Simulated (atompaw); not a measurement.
## PBE PAW (atompaw) dataset for Te, scalar-relativistic all-electron reference.

| Property | Result |
| --- | --- |
| Element | tellurium |
| Generator | atompaw 4.2.0.5 |
| Type | PAW |
| Functional | PBE |
| Relativity | scalar-relativistic |
| Frozen core | [Ar] 3d10 |
| Valence charge | 24 |
| Reference configuration | 4s2 4p6 4d10 5s1.75 5p4.25 |
| Partial waves | 4s (bound): rc 0.95 bohr; 5s (bound): rc 1.70 bohr; 4p (bound): rc 0.95 bohr; 5p (bound): rc 1.45 bohr; 4d (bound): rc 1.70 bohr; 4d channel at -0.8 Ry: rc 1.70 bohr |
| Local potential | bessel scheme, radius 1.30 bohr |
| Core correction | smooth core density matched at 1.62 bohr |
| Augmentation charge | besselshape compensation charge, radius 1.35 bohr; PAW radius 1.70 bohr; waves and projectors: custom polynom2 7 10 vanderbiltortho |

All-electron outer shells of the reference configuration (PBE, scalar-relativistic, ld1.x):

```tsv
shell	level (eV)	outermost node (bohr)	outermost maximum (bohr)
3p	-804.27	0.13	0.29
3d	-560.42	–	0.24
4s	-164.75	0.38	0.70
4p	-114.77	0.38	0.74
4d	-42.00	0.36	0.81
5s	-15.30	0.91	1.80
5p	-6.09	1.00	2.17
```

Is the overlap operator S = 1 + Σ q|β⟩⟨β| positive definite (Bessel basis up to 400 Ry)?

Yes: its lowest eigenvalue is 0.49 (s channel).

A Bessel basis up to 400 Ry misses an occupied level by 0.10 Ry, so cutoffs and ghosts were not judged.

The atompaw run behind this took 4.3 s (wall time) on one thread (processor not recorded).
